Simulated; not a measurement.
Reactions of C3H10BFOSi (`C[Si](C)(C)OBF`).

Computed with an electronic-structure code on PBE0-D4/def2-TZVP structures; ΔE is electronic, products minus reactants. CCSD(T)/CBS adds triple-zeta CCSD(T) − MP2 to the extrapolated MP2 energy (def2 sets, frozen cores). This one scheme is used for every species, atoms too. DFT in def2-TZVPP. No spin–orbit coupling; open shells (•) take unrestricted orbitals. Spin–orbit coupling would lower the free atoms: a little for B, C, F, O, Si. For Se outer-core shells are correlated without core-valence functions, so the limit isn't a true one: a few kJ/mol of doubt a bond, and 10 to 20 or more in all where bonds break to atoms. Scalar relativity is left out up to krypton. One conformer a species, not always the lowest.

```json
{"reaction": "`C[Si](C)(C)OBF` + `NN` → `C[Si](C)(C)NN` + `OBF`", "HF/CBS(def2) (kcal/mol)": "17.5", "PBE0-D4 (kcal/mol)": "12.8", "ωB97M-V (kcal/mol)": "13.7", "CCSD/CBS(def2) (kcal/mol)": "14.6", "CCSD(T)/CBS(def2) (kcal/mol)": "14.1"}
{"reaction": "`C[Si](C)(C)OBF` + `O[SiH2][SiH3]` → `FBO[SiH2][SiH3]` + trimethylsilanol", "HF/CBS(def2) (kcal/mol)": "0.9", "PBE0-D4 (kcal/mol)": "1.2", "ωB97M-V (kcal/mol)": "1.0", "CCSD/CBS(def2) (kcal/mol)": "1.0", "CCSD(T)/CBS(def2) (kcal/mol)": "1.0"}
{"reaction": "`C[Si](C)(C)OBF` → `COBF` + `C[Si]C`", "HF/CBS(def2) (kcal/mol)": "101.1", "PBE0-D4 (kcal/mol)": "105.0", "ωB97M-V (kcal/mol)": "104.0", "CCSD/CBS(def2) (kcal/mol)": "104.7", "CCSD(T)/CBS(def2) (kcal/mol)": "105.1"}
{"reaction": "`C[Si](C)(C)OBF` + ethanol → `CCOBF` + trimethylsilanol", "HF/CBS(def2) (kcal/mol)": "1.3", "PBE0-D4 (kcal/mol)": "0.8", "ωB97M-V (kcal/mol)": "0.8", "CCSD/CBS(def2) (kcal/mol)": "0.9", "CCSD(T)/CBS(def2) (kcal/mol)": "0.8"}
{"reaction": "`C[Si](C)(C)OBF` + H₂ → trimethylsilane + `OBF`", "HF/CBS(def2) (kcal/mol)": "19.2", "PBE0-D4 (kcal/mol)": "19.6", "ωB97M-V (kcal/mol)": "21.7", "CCSD/CBS(def2) (kcal/mol)": "21.1", "CCSD(T)/CBS(def2) (kcal/mol)": "21.8"}
{"reaction": "`C[Si](C)(C)OBF` → B• + 3 C• + F• + 10 H• + O• + Si•", "HF/CBS(def2) (kcal/mol)": "1266.9", "PBE0-D4 (kcal/mol)": "1649.7", "ωB97M-V (kcal/mol)": "1655.1", "CCSD/CBS(def2) (kcal/mol)": "1629.9", "CCSD(T)/CBS(def2) (kcal/mol)": "1648.9"}
{"reaction": "`C[Si](C)(C)OBF` + H₂O → trimethylsilanol + `OBF`", "HF/CBS(def2) (kcal/mol)": "1.4", "PBE0-D4 (kcal/mol)": "1.4", "ωB97M-V (kcal/mol)": "1.4", "CCSD/CBS(def2) (kcal/mol)": "2.4", "CCSD(T)/CBS(def2) (kcal/mol)": "2.4"}
{"reaction": "`C[Si](C)(C)OBF` + `Cl[Si](Cl)(Cl)[SeH]` → `C[Si](C)(C)[Se][Si](Cl)(Cl)Cl` + `OBF`", "HF/CBS(def2) (kcal/mol)": "13.0", "PBE0-D4 (kcal/mol)": "1.9", "ωB97M-V (kcal/mol)": "4.9", "CCSD/CBS(def2) (kcal/mol)": "5.5", "CCSD(T)/CBS(def2) (kcal/mol)": "4.0"}
{"reaction": "`C[Si](C)(C)OBF` + `[SiH3]N[SiH3]` → `FBN([SiH3])[SiH3]` + trimethylsilanol", "HF/CBS(def2) (kcal/mol)": "11.5", "PBE0-D4 (kcal/mol)": "7.8", "ωB97M-V (kcal/mol)": "8.1", "CCSD/CBS(def2) (kcal/mol)": "8.4", "CCSD(T)/CBS(def2) (kcal/mol)": "7.8"}
{"reaction": "`C[Si](C)(C)OBF` + HCl → chlorotrimethylsilane + `OBF`", "HF/CBS(def2) (kcal/mol)": "-0.5", "PBE0-D4 (kcal/mol)": "-3.5", "ωB97M-V (kcal/mol)": "-2.1", "CCSD/CBS(def2) (kcal/mol)": "-1.3", "CCSD(T)/CBS(def2) (kcal/mol)": "-1.6"}
```

Largest T1 diagnostic: 0.014, for B•.

Wall times of runs on species here (2 to 18 atoms): PBE0-D4/def2-TZVPP single point (20 runs), 0.05 to 16 s each on 2 to 8 threads, plus one NVIDIA H100 GPU for 2 of the runs; B97M-V/def2-TZVPP single point (19 runs), 0.15 to 19 s each on 2 to 8 threads, plus one NVIDIA H100 GPU for 2 of the runs; wB97M-V/def2-TZVPP single point (20 runs), 0.15 to 30 s each on 2 to 8 threads, plus one NVIDIA H100 GPU for 2 of the runs; PBE0-D4/def2-TZVP relaxation (20 runs), 0.15 to 87 s each on 2 to 8 threads, plus one NVIDIA H100 GPU for 3 of the runs; CCSD(T)/def2-TZVPP single point (20 runs), 0.1 s to 16 min each on 2 to 4 threads, plus one NVIDIA H100 GPU for 6 of the runs; PBE0-D4/def2-TZVP vibrational analysis (16 runs), 0.15 s to 4.7 min each on 2 to 4 threads, plus one NVIDIA H100 GPU for one of the runs. They ran on various AMD EPYC, Arm Neoverse and Intel Xeon processors (where recorded). Some hosts and some GPUs were shared, so the times are rough. The program was a development build.
